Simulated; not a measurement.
Values are calculated unless marked as measured or tabulated.
Species: N V. Configuration: [He] 2s1 (the NIST ground configuration).

Code: a radial shooting solver on a logarithmic mesh with Libxc functionals. Model: Dirac Kohn-Sham, PBE, spin-unpolarised, spherical densities, finite nucleus; Fermi nuclear charge, rms radius 2.5582 fm.

Energy parts (eV):
part                     energy
total                 -1314.397
kinetic                1314.384
electron-nucleus      -2804.853
Hartree                 301.583
exchange-correlation   -125.512

Orbitals (lengths in bohr, moments of r in powers of bohr; <r^-3> diverges for s and p1/2; r(max) is where P^2 peaks):
orbital	occ.	eigenvalue (eV)	<r^2>	<r^-3>	r(max)	<1/r>
1s1/2	2	-479.8888	0.07035	-	0.1479	6.668
2s1/2	1	-87.5722	1.300	-	0.8933	1.390

The highest occupied level is 2s1/2 at -87.572 eV. The density falls to 0.001 e/bohr^3 at r = 2.16 bohr. The electron density at the nucleus is 211.1 e/bohr^3.

Run time: the calculation behind this needed 0.03 s (wall time) on one thread (processor not recorded).
